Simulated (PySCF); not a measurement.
The vertical singlet excitations below were computed for one of the candidates. Method used: TDDFT wB97X-D/def2-SVPD, vertical, gas phase, core orbitals frozen in the response (PySCF). Geometries: PBE0-D3(BJ)/def2-SVP, one conformer each.

| state | ν̃ (cm⁻¹) | f | main configurations (H = HOMO, L = LUMO) |
| --- | --- | --- | --- |
| S1 | 48650 | 0.0051 | H→L (89%) |
| S2 | 52160 | 0.0086 | H→L+1 (69%), H→L+2 (15%) |
| S3 | 59720 | 0.0015 | H→L+4 (36%), H→L+2 (23%), H→L+5 (15%) |
| S4 | 60770 | 0.0044 | H→L+2 (46%), H→L+6 (12%), H→L+5 (12%) |
| S5 | 61880 | 0.026 | H-1→L (64%), H-1→L+1 (11%) |
| S6 | 62710 | 0.0028 | H→L+3 (31%), H→L+4 (27%), H→L+6 (10%) |
| S7 | 63790 | 0.034 | H→L+5 (43%), H→L+6 (14%), H→L+7 (12%) |
| S8 | 64070 | 0.029 | H-1→L+1 (53%), H→L+6 (14%), H-1→L+4 (9%) |
| S9 | 64970 | 0.067 | H→L+8 (35%), H→L+3 (28%), H→L+6 (10%) |
| S10 | 67480 | 0.035 | H→L+7 (47%), H→L+3 (8%) |

Orbital energies (eV): HOMO-3 -11.23, HOMO-2 -10.81, HOMO-1 -9.78, HOMO -8.41, LUMO 2.22, LUMO+1 2.29, LUMO+2 2.94.

Question: Which candidate is it? All have the formula C4H11NSi.
A. `CN1[SiH2]CCC1`
B. `[H][Si]([H])([H])N1CCCC1`
C. `N[SiH2]C1CCC1`
D. `C[C@@H]1CCN[SiH2]1`

Answer: D. Its S1 lies at 6.03 eV; the nearest of the others has S1 at 5.77 eV. S1 is HOMO→LUMO (89%). Löwdin shares by element: HOMO nitrogen 55%, carbon 12% or more, silicon 10%, hydrogen 6% or more (atoms not listed hold the other 18%); LUMO hydrogen 32% or more, silicon 31% (atoms not listed hold the other 37%). At the same level the other candidates give, for their lowest levels:
- `CN1CCC[SiH2]1`: 5.77 eV (f 0.003); 6.12 eV (f 0.024); 6.86 eV (f 0.021); 7.25 eV (f 0.003); 7.42 eV (f 0.037); T1 5.62 eV; HOMO -7.97, LUMO 2.25 eV
- `[H][Si]([H])([H])N1CCCC1`: 5.76 eV (f 0.008); 6.56 eV (f 0.015); 6.60 eV (f 0.022); 6.87 eV (f 0.028); 7.05 eV (f 0.039); T1 5.64 eV; HOMO -8.00, LUMO 2.14 eV
- `N[SiH2]C1CCC1`: 6.53 eV (f 0.020); 7.58 eV (f 0.022); 7.79 eV (f 0.004); 7.98 eV (f 0.011); 8.09 eV (f 0.030); T1 6.27 eV; HOMO -9.14, LUMO 2.06 eV
Triplets come from the Tamm–Dancoff approximation.

Time and hardware: 4 timed runs behind this (TDDFT wB97X-D/def2-SVPD; inputs of 17 atoms) needed 39 s to 2.5 min of wall time each, on one thread of AMD EPYC or AMD EPYC 9R45 (where recorded). Some hosts were shared, so the times are rough.
